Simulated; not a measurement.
Reaction (ligand exchange at the Si–C bond): `[AlH2][CH2][SiH2][SeH]` + NH₃ → `N[SiH2][SeH]` + `[CH3][AlH2]`

Gas-phase electronic energies from the program, PBE0-D4/def2-TZVP geometries. CCSD(T)/CBS is the MP2 limit (def2-TZVPP, def2-QZVPP) plus CCSD(T) − MP2 in def2-TZVPP, frozen cores. This one scheme is used for every species. Functionals use def2-TZVPP. B3LYP here is the variant with VWN-RPA as its local correlation; programs differ in this. For Se outer-core shells are correlated without core-valence functions, which leaves a few kJ/mol of doubt a bond. Scalar relativity is left out up to krypton. Each species was taken in one conformer, which may not be the lowest. Close contacts that the SMILES don't draw, and that count in the energies: Se···Al 2.70 Å in `[AlH2][CH2][SiH2][SeH]`.

```
        level  ΔE (kJ/mol)
      BLYP-D4         -9.6
     B3LYP-D4         -9.7
        BHLYP        -24.1
HF/def2-TZVPP        -37.4
```

(1) What does CCSD(T)/CBS give? (An estimate is asked.)

Largest T1 diagnostic among the species: 0.010.

Answers

(1) Computed: +0.1 kJ/mol. The listed levels differ from it by -9.7, -9.8, -24.2, -37.5 kJ/mol.

The D4 term adds +12.5 kJ/mol with B3LYP and +6.7 kJ/mol with PBE0; it sums over pairs of atoms, weighted by their polarisabilities, and B3LYP, whose exchange is more repulsive, gets the larger term. At CCSD(T), def2-SVP lies −3.5 kJ/mol from the extrapolated value and def2-TZVPP −0.7 kJ/mol.

CCSD(T)/CBS has its own doubt, a few kJ/mol and more with outer-core shells, so smaller differences from it don't rank the levels.

Wall-clock times of runs on species here (4 to 11 atoms): BLYP-D4/def2-TZVPP single point (4 runs), 0.46 to 2.4 s each on 2 to 4 threads; B3LYP-D4/def2-TZVPP single point (4 runs), 0.83 to 5.5 s each on 2 to 4 threads; MP2/def2-QZVPP single point (2 runs), 21 to 23 s each on 2 to 4 threads; CCSD(T)/def2-QZVPP single point (2 runs), 10 s to 6.2 min each on 2 threads. They ran on AMD EPYC 7R13 or Arm Neoverse V1 (where recorded). Some hosts were shared with other jobs. The program was a development build.
